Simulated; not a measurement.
The numbers below are computed, except where a source is named.
Q: Sg V, 102 electrons, occupied as [Hg] 5f14 6p4 6d4 (not the ground configuration). Level of theory: scalar-relativistic Kohn-Sham, PW91, spin-polarised, spherical densities, finite nucleus; open shells are filled with parallel spins first (spin-orbit coupling, left out, can overturn this in heavy ions); Fermi nuclear charge, rms radius 5.97 fm (estimated from 0.836 A^(1/3) + 0.57 fm) (a radial shooting solver on a logarithmic mesh with Libxc functionals). Some entries of the table are withheld. Estimate them.

| orbital | occ. | eigenvalue (hartree) | <1/r> (bohr^-1) |
|---|---|---|---|
| 1s up | 1 | -6091.537 | 163.2 |
| 1s down | 1 | -6091.532 | 163.2 |
| 2s up | 1 | -1208.841 | 38.56 |
| 2s down | 1 | -1208.834 | 38.56 |
| 2p up | 3 | -942.7005 | 29.09 |
| 2p down | 3 | -942.6924 | 29.09 |
| 3s up | 1 | -319.9236 | 13.93 |
| 3s down | 1 | -319.9195 | 13.93 |
| 3p up | 3 | -248.2573 | 11.35 |
| 3p down | 3 | -248.2531 | 11.35 |
| 3d up | 5 | -199.4429 | 10.31 |
| 3d down | 5 | -199.4372 | 10.31 |
| 4s up | 1 | -89.49119 | 6.108 |
| 4s down | 1 | -89.48318 | 6.108 |
| 4p up | 3 | -66.23656 | 5.115 |
| 4p down | 3 | -66.22873 | 5.115 |
| 4d up | 5 | -47.63506 | 4.596 |
| 4d down | 5 | -47.62627 | 4.597 |
| 4f up | 7 | -29.57281 | 4.250 |
| 4f down | 7 | -29.56455 | 4.250 |
| 5s up | 1 | -22.99651 | 2.865 |
| 5s down | 1 | -22.97832 | 2.865 |
| 5p up | 3 | -15.39568 | 2.390 |
| 5p down | 3 | -15.37966 | 2.389 |
| 5d up | 5 | -8.82532 | 2.023 |
| 5d down | 5 | -8.80585 | 2.025 |
| 6s up | 1 | -5.04638 | (1) |
| 6s down | 1 | -4.94672 | (2) |
| 6p up | 3 | -3.16111 | 0.9749 |
| 6p down | 1 | -3.01273 | 0.9868 |
| 5f up | 7 | (3) | 1.529 |
| 5f down | 7 | (4) | 1.547 |
| 6d up | 4 | -1.63417 | (5) |
| 6d down | 0 | -1.47460 | (6) |

A: 
(1) 6s up <1/r> (bohr^-1): 1.250
(2) 6s down <1/r> (bohr^-1): 1.266
(3) 5f up eigenvalue (hartree): -2.81034
(4) 5f down eigenvalue (hartree): -2.76022
(5) 6d up <1/r> (bohr^-1): 0.6972
(6) 6d down <1/r> (bohr^-1): 0.6872

Time and hardware: the calculation behind this took 0.37 s (wall time) on one thread (processor not recorded).
